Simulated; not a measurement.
Reaction (ligand exchange at a B–N bond): `BN1[SiH2]C1F` + `C[SiH2]O` → `BO[SiH2]C` + `FC1N[SiH2]1`

Isolated molecules relaxed with PBE0-D4/def2-TZVP; ΔE leaves out vibrations. CCSD(T)/CBS adds triple-zeta CCSD(T) − MP2 to the extrapolated MP2 energy (def2 sets, frozen cores). This one scheme is used for every species. DFT in def2-TZVPP. B3LYP here is the variant with VWN-RPA as its local correlation; programs differ in this. One conformer a species, not always the lowest.

`BN1[SiH2]C1F`:

Z-matrix (Å, degrees):
```
Si
N 1 1.724
C 1 1.853 2 47.5
H 1 1.479 2 118.0 3 -110.4
H 1 1.477 2 117.7 3 105.9
B 2 1.397 1 156.2 3 177.3
F 3 1.370 1 120.1 2 103.1
H 3 1.089 1 126.2 2 -103.0
H 6 1.197 2 118.7 1 2.7
H 6 1.197 2 119.2 1 -176.9
```

`C[SiH2]O`:

```xyz
9

C    -0.334   -0.015   -1.124
Si   -0.112   -0.250    0.710
O     1.389    0.200    1.231
H    -1.322   -0.368   -1.434
H     0.418   -0.577   -1.684
H    -0.254    1.038   -1.406
H    -0.227   -1.685    1.071
H    -1.166    0.525    1.428
H     1.608    1.132    1.208
```

`BO[SiH2]C`:

```xyz
11

B    -1.665    1.495    0.313
O    -0.681    0.902   -0.385
Si    0.758    0.205    0.072
C     0.756   -1.573   -0.458
H    -1.583    1.594    1.511
H    -2.614    1.913   -0.291
H     1.838    0.963   -0.608
H     0.913    0.333    1.546
H     1.710   -2.045   -0.208
H    -0.039   -2.130    0.044
H     0.607   -1.657   -1.536
```

`FC1N[SiH2]1`:

Cartesian coordinates in Å:
```
F 1.748 -1.052 0.257
C 0.666 -0.475 -0.376
N -0.591 -0.734 0.235
Si -0.293 0.943 0.326
H 0.771 -0.655 -1.447
H -1.252 -1.423 -0.084
H -1.000 1.883 -0.578
H -0.050 1.513 1.667
```

```
        level  ΔE (kJ/mol)
     B3LYP-D4         -9.1
       r2SCAN         -8.8
 HF/CBS(def2)        -16.2
MP2/CBS(def2)         -7.4
```

Q: What does CCSD(T)/CBS give? (An estimate is asked.)

A: the program gave: -8.8 kJ/mol. The listed levels differ from it by -0.3, 0.0, -7.4, 1.4 kJ/mol.

Largest T1 diagnostic among the species: 0.014.

In def2-TZVPP, CCSD(T) changes the Hartree–Fock value by +7.1 kJ/mol (the triples alone add +1.1 kJ/mol) and MP2 changes it by +8.6 kJ/mol.

CCSD(T)/CBS has its own doubt, a few kJ/mol and more with outer-core shells, so smaller differences from it don't rank the levels.

Wall-clock times of runs on species here (8 to 11 atoms): PBE0-D4/def2-TZVPP single point (4 runs), 1.4 to 3.7 s each on 2 to 4 threads; B3LYP-D4/def2-TZVPP single point (4 runs), 2.1 to 5.5 s each on 2 to 4 threads; PBE0-D4/def2-TZVP relaxation (4 runs), 19 to 71 s each on 2 to 4 threads; CCSD(T)/def2-TZVPP single point (4 runs), 56 to 98 s each on 2 to 4 threads; PBE0-D4/def2-TZVP vibrational analysis (3 runs), 63 s to 2.1 min each on 2 threads. They ran on AMD EPYC 9R45 or Arm Neoverse V1 (where recorded). Some hosts were shared with other jobs. The program was a development build.
